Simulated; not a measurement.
Results of a calculation; reference values are marked as such.
Exchange energies: the exact (Fock) value of the Kohn-Sham orbitals and density-functional approximations, as 100 (|E| - |E exact|)/|E exact|, negative where the magnitude is too small. Species: Cm+ [Rn] 5f7 7s2; Hg2+ [Xe] 4f14 5d10; Mn2+ [Ar] 3d5; Hg+ [Xe] 4f14 5d10 6s1. Code: a radial shooting solver on a logarithmic mesh with Libxc functionals. Model: non-relativistic Kohn-Sham, exchange-only B88, spin-polarised, spherical densities, point nucleus. Every spin shell is full or empty, so the densities are truly spherical. Functionals are evaluated on that one density, not self-consistently.

| functional | Cm+ | Hg2+ | Mn2+ | Hg+ |
|---|---|---|---|---|
| exact (hartree) | -462.150 | -344.713 | -50.5985 | -344.876 |
| LDA | -3.50 | -3.80 | -6.53 | -3.78 |
| PBEsol | -1.67 | -1.79 | -2.86 | -1.78 |
| revPBE | -0.26 | -0.25 | -0.09 | -0.24 |
| PW91 | +0.04 | +0.05 | +0.06 | +0.06 |
| PW86 | -0.45 | -0.39 | +0.36 | -0.37 |
| G96 | +0.47 | +0.47 | +0.33 | +0.48 |
| revTPSS | -0.89 | -0.89 | -0.56 | -0.88 |
| Tao-Mo | -0.83 | -0.83 | -0.34 | -0.82 |
| TASK | -1.71 | -1.81 | -2.69 | -1.81 |

Cost: 4 timed runs behind this took 0.23 to 0.49 s of wall time each, on one thread (processor not recorded).
